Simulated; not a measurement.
Reaction (redistribution): `[OH][GeH2][NH][SiH](O)F` + `C1C[SiH2]O1` → `O[SiH2][NH][GeH2][OH]` + `FC1CO[SiH2]1`

Gas-phase electronic energies from the program, PBE0-D4/def2-TZVP geometries. CCSD(T)/CBS is the MP2 limit (def2-TZVPP, def2-QZVPP) plus CCSD(T) − MP2 in def2-TZVPP, frozen cores. DFT in def2-TZVPP. For Ge outer-core shells are correlated without core-valence functions, which leaves a few kJ/mol of doubt a bond. Scalar relativity is left out up to krypton. One conformer a species, not always the lowest.

`[OH][GeH2][NH][SiH](O)F`:

Z-matrix (Å, degrees):
```
Ge
N 1 1.819
O 1 1.799 2 103.6
H 1 1.536 2 109.1 3 -118.1
H 1 1.538 2 113.2 3 115.3
Si 2 1.714 1 125.4 3 -42.0
H 2 1.009 1 114.8 3 120.8
H 3 0.960 1 113.4 2 158.4
O 6 1.622 2 108.5 1 9.3
F 6 1.597 2 106.9 1 131.8
H 6 1.473 2 115.3 1 -111.7
H 9 0.970 6 114.9 2 30.3
```

`C1C[SiH2]O1`:

Cartesian coordinates in Å:
```
C -0.682 0.308 -0.848
C 0.784 0.334 -0.357
Si 0.050 -0.564 1.113
O -1.356 -0.374 0.238
H -1.114 1.303 -0.977
H -0.818 -0.258 -1.774
H 1.178 1.334 -0.181
H 1.477 -0.222 -0.986
H 0.438 -1.984 1.340
H 0.043 0.123 2.433
```

`O[SiH2][NH][GeH2][OH]`:

Z-matrix (Å, degrees):
```
Si
N 1 1.729
O 1 1.638 2 108.4
H 1 1.484 2 113.5 3 -116.5
H 1 1.490 2 106.8 3 123.6
Ge 2 1.816 1 123.7 3 16.7
H 2 1.009 1 117.3 3 -138.1
H 3 0.968 1 114.5 2 30.2
O 6 1.800 2 104.2 1 -50.0
H 6 1.537 2 109.3 1 -167.5
H 6 1.537 2 112.5 1 65.8
H 9 0.960 6 113.5 2 159.2
```

`FC1CO[SiH2]1`:

Cartesian coordinates in Å:
```
F 1.682 0.740 0.853
C 0.761 -0.203 0.442
C -0.677 0.108 0.900
O -1.383 0.152 -0.360
Si -0.007 -0.022 -1.287
H 1.117 -1.185 0.758
H -0.717 1.079 1.403
H -1.121 -0.656 1.543
H -0.047 -1.198 -2.196
H 0.391 1.184 -2.056
```

CCSD(T)/CBS gives +277.1 kJ/mol.

Another level gave +264.0 kJ/mol. Which?
A. r2SCAN/def2-TZVPP
B. MP2/def2-TZVPP
C. SCS-MP2/def2-TZVPP
D. ωB97X-V/def2-TZVPP

D. ωB97X-V 264.0, r2SCAN 271.2, SCS-MP2/def2-TZVPP 278.5, MP2/def2-TZVPP 286.1 kJ/mol.

Largest T1 diagnostic among the species: 0.012.

From PBE to PBE0 (25 % exact exchange), in def2-TZVPP and without D4, ΔE moves by +9.2 kJ/mol.

CCSD(T)/CBS has its own doubt, a few kJ/mol and more with outer-core shells, so smaller differences from it don't rank the levels.

Wall times of runs on species here (10 to 12 atoms): PBE0-D4/def2-TZVPP single point (4 runs), 1.4 to 3.8 s each on 2 to 4 threads, plus one NVIDIA H100 GPU for 2 of the runs; MP2/def2-QZVPP single point (4 runs), 4.8 to 22 s each on 2 to 4 threads, plus one NVIDIA H100 GPU for 2 of the runs; CCSD(T)/def2-TZVPP single point (4 runs), 10 to 83 s each on 2 to 4 threads, plus one NVIDIA H100 GPU for 2 of the runs; PBE0-D4/def2-TZVP vibrational analysis (2 runs), 61 s to 2.1 min each on 2 to 4 threads. They ran on various AMD EPYC, Arm Neoverse and Intel Xeon processors. The hosts and some GPUs were shared with other jobs. The program was a development build.
